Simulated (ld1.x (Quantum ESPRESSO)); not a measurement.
**Cutoff test, Md (Z = 101), TM**

```json
{"Element": "Md", "Generator": "ld1.x (Quantum ESPRESSO) 7.5", "Type": "norm-conserving Troullier–Martins (Kleinman–Bylander form)", "Functional": "PBE", "Relativity": "scalar-relativistic", "Frozen core": "[Rn]", "Valence charge": "15", "Reference configuration": "5f13 6d0 7s1 7p0 (charge +1)", "Partial waves": "7s (bound): rc 2.60 bohr; 7p (bound, empty): rc 3.05 bohr; 6d (bound, empty): rc 2.60 bohr; 5f (bound): rc 1.25 bohr", "Local potential": "all-electron potential smoothed inside 2.35 bohr (lloc = -2)", "Core correction": "a·sin(br)/r model core, default radius (core density twice the valence density)"}
```

The pseudo-atom Hamiltonian at the reference potential is diagonalised in spherical Bessel functions j_l(qr) that vanish at 20 bohr, with q² up to the cutoff. All-electron valence levels (Ry): 7s -0.7115, 7p -0.3784, 6d -0.4485, 5f -0.9050.

Problem. How do the lowest levels (Ry) of each channel move with the cutoff, and are there ghosts?

Solution.

```
cutoff (Ry)     s #1     s #2     p #1     p #2     d #1     f #1     f #2  Σ f·Δε (mRy)
          8  -0.7085  -0.2212  -0.3694  -0.1201  -0.4260  -0.0702   0.0234       10854.7
         15  -0.7109  -0.2394  -0.3782  -0.1260  -0.4480  -0.0703   0.0232       10851.4
         21  -0.7112  -0.2410  -0.3782  -0.1260  -0.4485  -0.0703   0.0232       10850.8
         35  -0.7114  -0.2419  -0.3784  -0.1260  -0.4485  -0.0704   0.0229       10849.3
         50  -0.7114  -0.2420  -0.3784  -0.1261  -0.4485  -0.0707   0.0221       10845.6
         60  -0.7115  -0.2420  -0.3784  -0.1261  -0.4485  -0.0712   0.0204       10838.8
         90  -0.7115  -0.2420  -0.3784  -0.1261  -0.4485  -0.5003  -0.0681        5260.3
        120  -0.7115  -0.2420  -0.3784  -0.1261  -0.4485  -0.8541  -0.0689         660.5
        180  -0.7115  -0.2420  -0.3784  -0.1261  -0.4485  -0.9046  -0.0690           3.6
        230  -0.7115  -0.2420  -0.3784  -0.1261  -0.4485  -0.9048  -0.0690           1.4
        350  -0.7115  -0.2420  -0.3784  -0.1261  -0.4485  -0.9049  -0.0690           0.0
        400  -0.7115  -0.2420  -0.3784  -0.1261  -0.4485  -0.9049  -0.0690           0.0
```

Result: ghost state, extra bound levels that the all-electron valence spectrum of the same l lacks: s at -3.3 eV (a true bound ghost makes a file unfit for plane-wave use); 10 mRy is reached at 180 Ry and 1 mRy at 260 Ry.

Its largest configuration-test error is -4390 meV.

Cost: the run behind this took 2.6 s on one thread (processor not recorded).
